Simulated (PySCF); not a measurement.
CH7ClFNSi2. Atoms are numbered in the order given.

```xyz
13

C      1.7481    -0.6976    -0.7840
Si     0.4639     0.3068     0.0821
F      0.5580     1.8265    -0.4839
Cl     0.8655     0.4561     2.1008
N     -1.1295    -0.3073    -0.0637
Si    -1.9119    -1.0969    -1.4112
H      1.7593    -1.7291    -0.4029
H      2.7409    -0.2532    -0.6200
H      1.5613    -0.7259    -1.8682
H     -1.7270    -0.0959     0.7330
H     -0.8895    -1.2493    -2.4861
H     -2.4282    -2.4457    -1.0265
H     -3.0613    -0.2961    -1.9313
```
Charge 0, spin multiplicity 1.

Geometry: PBE0-D3(BJ)/def2-SVP. The structure was generated by enumeration; whether it is a known compound was not checked. One conformer was computed; it need not be the lowest.

The numbers are results of PySCF with PBE/def2-TZVP, not measurements.

ESP charges are fitted to the potential on shells at 1.4 to 2.0 van der Waals radii. Atomic charges (e):

```csv
atom,Löwdin,IAO,meta-Löwdin,ESP fit
C1,-0.44,-0.77,-0.64,-0.74
Si2,-0.32,1.39,1.22,0.68
F3,0.02,-0.52,-0.49,-0.26
Cl4,0.24,-0.32,-0.30,-0.19
N5,-0.18,-0.93,-0.78,-0.64
Si6,0.17,0.71,0.56,0.44
H7,0.14,0.18,0.15,0.20
H8,0.14,0.18,0.15,0.21
H9,0.14,0.17,0.15,0.23
H10,0.19,0.29,0.25,0.33
H11,-0.03,-0.12,-0.09,-0.07
H12,-0.04,-0.13,-0.10,-0.10
H13,-0.04,-0.12,-0.09,-0.09
```

**Question.** Give the Mayer and Wiberg (Löwdin basis) orders of the bonds. (The exact figures need the calculation; the answer reports its results.)

**Answer.** 
| bond | Mayer | Wiberg |
|---|---|---|
| C1–Si2 | 1.02 | 1.21 |
| Si2–F3 | 1.17 | 1.69 |
| Si2–Cl4 | 1.16 | 1.78 |
| Si2–N5 | 1.18 | 1.43 |
| N5–Si6 | 1.12 | 1.42 |
| C1–H7 | 0.94 | 0.89 |
| C1–H8 | 0.94 | 0.89 |
| C1–H9 | 0.93 | 0.89 |
| N5–H10 | 0.88 | 0.87 |
| Si6–H11 | 0.94 | 0.95 |
| Si6–H12 | 0.93 | 0.96 |
| Si6–H13 | 0.93 | 0.96 |
